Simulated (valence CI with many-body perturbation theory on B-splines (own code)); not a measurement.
**Run record, Db⁹²⁺**

Calculated by valence CI with perturbative core correlation (CI+MBPT): three valence electrons over a frozen Dirac-Fock core [Ne], a basis of 11 s, 11 p, 9 d, 7 f, 5 g, 2 h, 1 i functions for each j, with the one-electron correlation potential Σ1 (screened to all orders), the two-electron term Σ2, the three-electron term Σ3, Breit, model QED; selected single and double excitations, second order for the rest (own B-spline code, finite nucleus).

Command, and the settings that its task file holds:

```sh
python run_cv.py task.json out
```

```
atom Db  Z=105  mass_number=268  rms_radius_fm=5.9599
core [Ne]
valence 3s2 3p1
avg = 1
basis = L
breit = 1
cap = 40000
capref = 1200
cscale = 1
de = 0.0
dress = 0
eps = 2e-08
h = 0.27
hh = 1
l2 = 3
lcore = 6
maxit = 60
n2 = 5
natural = 1
nlev = 60
nno = [7, 7, 6, 5, 4, 2, 1]
nroot = 26
nsp = [4, 4, 3, 2, 1, 0, 0]
pt2 = 1
qed = 1
rpa = 1
s1 = 1
s2 = 1
s3 = 1
screen = 1
tol = 2e-05
```

Task: Roughly how long does this run take on one core of Arm Neoverse V2, and how much memory?

Result: 76 s on 1 thread of Arm Neoverse V2, with other jobs on the host, peak memory 0.63 GiB.

Log. The first blocks belong to the next ion, which gives the ionisation energy. Fields: 2J, parity (1 odd), roots, reference size, generating configurations, candidates as configurations/state functions, variational space P, stored matrix elements, Davidson steps; e2 is the range of second-order energies in hartree. The first line gives the box (bohr), its intervals, the orbitals and the steps of their self-consistent field. Window is the range of levels sought, series limit the energy at which the first omitted orbital would enter, core excitation an estimate of the first excitation out of the core, left out the lowest levels not solved, and shifts from estimates the range by which levels moved from their first estimate, all in cm⁻¹.

```
rmax 1.2 intervals 53 orbitals 81 references ['3s2 3p', '3s2 3d', '3s 3p2', '3s 3p 3d', '3p3'] scf 2 t 0.7
2J=0 par=0 roots 2 ref 20 generators 2 cand 362/362 P 377/377 nnz 0 it 0
2J=0 par=0 roots 2 ref 20 generators 2 cand 5/5 P 380/380 nnz 0 it 0
   second order: generators 4 cand 2/2 e2 -0.00000 -0.00000
2J=0 par=1 roots 2 ref 16 generators 2 cand 314/314 P 309/309 nnz 0 it 0
2J=0 par=1 roots 2 ref 16 generators 2 cand 21/21 P 325/325 nnz 0 it 0
   second order: generators 2 cand 5/5 e2 -0.00000 -0.00000
reference levels 663, estimated 129, window 45100581 1/cm; series limit 104512077, core excitation 133382022
2J=1 par=1 roots 8 ref 65 generators 8 cand 3668/5593 P 3932/5910 nnz 4.5e+06 it 5
2J=1 par=1 roots 8 ref 65 generators 9 cand 1456/2248 P 4574/6962 nnz 6.2e+06 it 4
   second order: generators 10 cand 814/1196 e2 -0.00001 -0.00000
2J=1 par=0 roots 9 ref 57 generators 8 cand 3666/5624 P 4266/6510 nnz 5.5e+06 it 5
2J=1 par=0 roots 9 ref 57 generators 10 cand 1163/1671 P 4814/7363 nnz 7e+06 it 4
   second order: generators 12 cand 615/818 e2 -0.00000 -0.00000
2J=3 par=1 roots 12 ref 101 generators 9 cand 5405/11393 P 3878/8000 nnz 8.5e+06 it 6
2J=3 par=1 roots 12 ref 101 generators 13 cand 2797/5994 P 5490/11750 nnz 1.8e+07 it 5
   second order: generators 14 cand 1185/2244 e2 -0.00001 -0.00000
2J=3 par=0 roots 13 ref 84 generators 9 cand 5423/11391 P 3808/7999 nnz 8.5e+06 it 5
2J=3 par=0 roots 13 ref 84 generators 11 cand 2883/5975 P 5709/12241 nnz 1.9e+07 it 5
   second order: generators 15 cand 982/1733 e2 -0.00001 -0.00000
2J=5 par=0 roots 12 ref 78 generators 9 cand 5997/14168 P 3493/7999 nnz 8.7e+06 it 5
2J=5 par=0 roots 12 ref 78 generators 10 cand 3693/8746 P 5773/13934 nnz 2.6e+07 it 5
   second order: generators 14 cand 2847/7303 e2 -0.00001 -0.00000
2J=5 par=1 roots 10 ref 93 generators 7 cand 6016/14130 P 3523/8000 nnz 8.7e+06 it 4
2J=5 par=1 roots 10 ref 93 generators 9 cand 3616/8721 P 5459/13145 nnz 2.3e+07 it 5
   second order: generators 12 cand 3152/8080 e2 -0.00001 -0.00000
2J=7 par=1 roots 6 ref 66 generators 4 cand 5693/13862 P 3420/8000 nnz 8.9e+06 it 4
2J=7 par=1 roots 6 ref 66 generators 7 cand 3394/8427 P 4798/11614 nnz 1.8e+07 it 4
   second order: generators 10 cand 3498/10008 e2 -0.00001 -0.00001
2J=7 par=0 roots 6 ref 45 generators 4 cand 5669/13840 P 3276/7999 nnz 9.4e+06 it 4
2J=7 par=0 roots 6 ref 45 generators 6 cand 3548/8386 P 4855/12058 nnz 2e+07 it 4
   second order: generators 10 cand 4819/13986 e2 -0.00001 -0.00000
2J=9 par=1 roots 2 ref 33 generators 2 cand 4698/11407 P 2686/5959 nnz 5.2e+06 it 4
2J=9 par=1 roots 2 ref 33 generators 3 cand 3191/7978 P 3482/8031 nnz 9.2e+06 it 4
   second order: generators 3 cand 2395/5906 e2 -0.00002 -0.00001
2J=9 par=0 roots 3 ref 22 generators 3 cand 4687/11435 P 2893/6753 nnz 7.7e+06 it 4
2J=9 par=0 roots 3 ref 22 generators 3 cand 3024/7204 P 3688/8755 nnz 1.2e+07 it 4
   second order: generators 6 cand 3673/10234 e2 -0.00001 -0.00000
left out: unestimated 65560725, estimated 47864110, shifts from estimates -17 to 35
operators 0.6
```

The Davidson iterations converged.

The last digits are not significant, and no measured levels were compared; by estimate large intervals hold to a few tenths of a per cent, small ones and those within an open d or f shell to about a per cent.

```
Valence energy                            : -1851.411 hartree
Ionisation energy                         : 16402 eV (NIST: 16400 ± 400 eV (theoretical))
Reference configurations for the orbitals : 3s2 3p, 3s2 3d, 3s 3p2, 3s 3p 3d, 3p3
Radial orbitals                           : 81
Box radius                                : 1.232 bohr
Largest variational space                 : 13934
Lowest levels                             : (3s^2 3p1/2) J=1/2 0.0, (3s 3p1/2^2) J=1/2 304.2, (3s^2 3p3/2) J=3/2 2108.9, (3s 3p1/2 3p3/2) J=3/2 [a] 2360.4, (3s 3p1/2 3p3/2) J=5/2 2390.3, (3s 3p1/2 3p3/2) J=3/2 [b] 2411.7, (3s 3p1/2 3p3/2) J=1/2 2437.9, (3s^2 3d3/2) J=3/2 2487.9, (3s 3p1/2 3d3/2) J=3/2 [a] 2686.0, (3s 3p1/2 3d3/2) J=5/2 2718.3, (3p1/2^2 3p3/2) J=3/2 2722.4, (3s 3p1/2 3d3/2) J=1/2 2765.2, (3s 3p1/2 3d3/2) J=3/2 [b] 2789.3, (3s^2 3d5/2) J=5/2 2870.4 eV
```

Levels are named by their leading jj configuration (3d3/2^4 stands for four electrons in 3d with j = 3/2), which in mixed levels can hold well under half, so a name can repeat and another be missing. Letters in brackets count levels of one name in rising energy.
